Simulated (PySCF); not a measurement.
Molecule: SMILES B[C@H]([SiH3])CF, C2H8BFSi.

Geometry:
```
atom   x (Å)   y (Å)   z (Å)
  B1   0.012   1.589   0.033
  C2  -0.423   0.169   0.424
 Si3   1.357  -0.575   0.253
  C4  -1.359  -0.599  -0.475
  F5  -1.225  -1.962  -0.287
  H6   0.083   1.902  -1.137
  H7   0.367   2.380   0.874
  H8  -0.681   0.050   1.489
  H9   2.376   0.519   0.346
 H10   1.494  -1.219  -1.082
 H11   1.601  -1.544   1.356
 H12  -2.410  -0.339  -0.260
 H13  -1.157  -0.376  -1.536
```

Spin–spin couplings on one PBE0-D3(BJ)/def2-SVP geometry, PySCF 2.14, gas phase, non-relativistic, equivalent pairs averaged (spin–dipole term only in couplings to heteroatoms); isotopes $^{13}$C, $^{19}$F, $^{29}$Si, $^{1}$H, $^{11}$B; functional B3LYP.

**Question.** How do the couplings (Hz) change with the basis set? Times are CPU seconds on 1 thread of an Arm Neoverse V1, shared host. Far from the basis limit: 6-31G*, pcJ-0, def2-TZVP, cc-pVTZ.

**Answer.** 
```
basis set  functions  $^{1}J$(C4,F5)  $^{1}J$(Si3,H9)  $^{1}J$(C4,H13)  $^{1}J$(C4,H12)  $^{1}J$(B1,H6)  $^{1}J$(C2,H8)  $^{1}J$(B1,C2)  core-s
   6-31G*         90          -192.0           -191.9            162.6            161.1           148.8           148.2            57.4      10
    pcJ-0         93          -325.9           -223.8            131.9            134.0           125.2           121.8            36.5      10
def2-TZVP        209          -262.4           -179.4            148.6            150.6           133.1           132.3            49.3      36
  cc-pVTZ        266          -228.3           -167.4            138.2            140.9           134.9           125.1            40.5      50
```

The Fermi-contact term samples the wavefunction at the nucleus, which is why sets with added tight s functions (names with J) are made for couplings.
